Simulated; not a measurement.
Input:

Input:
```yaml
crystal:
  periodic: [false, false, false]
  atoms:
    - {symbol: Bi, position_ang: [-0.00000000, 0.00000000, -0.00000000]}
    - {symbol: F, position_ang: [-1.76855758, -1.28239615, 0.00432289]}
    - {symbol: F, position_ang: [-0.22619998, 2.17255446, -0.03457102]}
    - {symbol: F, position_ang: [1.99475756, -0.89015832, 0.03024813]}
basis:
  gaussian:
    orbitals: def2-TZVPP
total_charge: -1
magnetization: {spin_polarized: true, initial_magnetization: 1}
correlation: {method: ccsd_t, electrons: outside_noble_gas}
```

Question: Which total energy does the run end on?

Answer: -513.01372 Eh (CCSD(T)/def2-TZVPP). The basis has 143 functions.
